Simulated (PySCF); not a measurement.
A series of related molecules.

All values: PBE0/pcSseg-1 (PySCF) at GFN2-xTB geometries, gas phase, one conformer each.

Question: Rank by LUMO energy, lowest first.
A. `C#Cc1pcc(C)c(C)p1`
B. `C#Cc1pcc(C=C)c(C)p1`
C. `COc1pccc(C)p1`
D. `C#CC1=PC(C)=C(C#N)C=P1`
E. `COC(=O)c1pccc(C)p1`

Answer: D (-3.04 eV), E (-2.47 eV), B (-2.33 eV), A (-2.13 eV), C (-1.86 eV).

Question: Rank by the highest IAO charge on any atom, lowest value first.
A. `C(=O)(c1pccc(C)p1)OC`
B. `p1c(pc(cc1)C)OC`
C. `Cc1ccpc(C)p1`
D. `C#Cc1pcc(C)c(C)p1`
E. `C#Cc1pcc(C=O)c(C)p1`

Answer: B (+0.349 e), C (+0.366 e), D (+0.424 e), E (+0.439 e), A (+0.511 e).

Question: Rank by the lowest Hirshfeld charge on any atom, lowest value first.
A. `c1(C)ccpc(C(=O)OC)p1`
B. `C#Cc1pcc(C#N)c(C)p1`
C. `COc1pccc(C)p1`

Answer: A (-0.257 e), B (-0.206 e), C (-0.120 e).

All values together:

| SMILES | change | formula | μ (D) | HOMO (eV) | LUMO (eV) | lowest IAO charge (e) | highest IAO charge (e) | lowest Hirshfeld charge (e) | highest Hirshfeld charge (e) |
| --- | --- | --- | --- | --- | --- | --- | --- | --- | --- |
| C#Cc1pccc(C)p1 | parent | C7H6P2 | 2.28 | -6.99 | -2.28 | -0.456 (C) | +0.421 (P) | -0.119 (C) | +0.118 (P) |
| C#Cc1pcc(C#N)c(C)p1 | H replaced by CN | C8H5NP2 | 2.65 | -7.46 | -3.04 | -0.446 (C) | +0.447 (P) | -0.206 (N) | +0.142 (P) |
| COc1pccc(C)p1 | ethynyl replaced by OCH3 | C6H8OP2 | 1.15 | -6.66 | -1.86 | -0.421 (C) | +0.349 (P) | -0.120 (C) | +0.068 (P) |
| C#Cc1pcc(C=C)c(C)p1 | H replaced by vinyl | C9H8P2 | 2.61 | -6.82 | -2.33 | -0.460 (C) | +0.426 (P) | -0.121 (C) | +0.117 (P) |
| COC(=O)c1pccc(C)p1 | ethynyl replaced by COOCH3 | C7H8O2P2 | 3.13 | -7.18 | -2.47 | -0.524 (C) | +0.511 (C) | -0.257 (O) | +0.181 (C) |
| Cc1ccpc(C)p1 | ethynyl replaced by CH3 | C6H8P2 | 1.35 | -6.98 | -1.87 | -0.426 (C) | +0.366 (P) | -0.128 (C) | +0.088 (P) |
| C#Cc1pcc(C)c(C)p1 | H replaced by CH3 | C8H8P2 | 2.90 | -6.84 | -2.13 | -0.463 (C) | +0.424 (P) | -0.119 (C) | +0.115 (P) |
| C#Cc1pcc(C=O)c(C)p1 | H replaced by CHO | C8H6OP2 | 2.49 | -7.33 | -3.06 | -0.442 (C) | +0.439 (P) | -0.207 (O) | +0.134 (P) |

Conformers: `[CH3:1][O:2][c:3]1[p:4][cH:5][cH:6][c:7]([CH3:8])[p:9]1` with C1–O2–C3–P4 1°; `[CH:1]#[C:2][c:3]1[p:4][cH:5][c:6]([CH:7]=[CH2:8])[c:9]([CH3:10])[p:11]1` with C5–C6–C7–C8 46°; `[CH3:1][O:2][C:3](=[O:4])[c:5]1[p:6][cH:7][cH:8][c:9]([CH3:10])[p:11]1` with C1–O2–C3–O4 1°, O2–C3–C5–P6 179°; `[CH:1]#[C:2][c:3]1[p:4][cH:5][c:6]([CH:7]=[O:8])[c:9]([CH3:10])[p:11]1` with C5–C6–C7–O8 -4°.

Give the shifts from the parent, `C#Cc1pccc(C)p1`.

| SMILES | change in μ (D) | change in HOMO (eV) | change in LUMO (eV) |
| --- | --- | --- | --- |
| C#Cc1pcc(C#N)c(C)p1 | +0.37 | -0.47 | -0.76 |
| COc1pccc(C)p1 | -1.13 | +0.33 | +0.42 |
| C#Cc1pcc(C=C)c(C)p1 | +0.33 | +0.17 | -0.05 |
| COC(=O)c1pccc(C)p1 | +0.85 | -0.19 | -0.19 |
| Cc1ccpc(C)p1 | -0.93 | +0.01 | +0.41 |
| C#Cc1pcc(C)c(C)p1 | +0.62 | +0.15 | +0.15 |
| C#Cc1pcc(C=O)c(C)p1 | +0.21 | -0.34 | -0.78 |

Run times: 8 timed runs behind this (PBE0/pcSseg-1 NMR shielding; inputs of 15 to 19 atoms) took 39 s to 1.8 min of wall time each (median 52 s), on one thread of Arm Neoverse V1 or Arm Neoverse V2 (where recorded). Some hosts were shared with other jobs, which can slow a run.
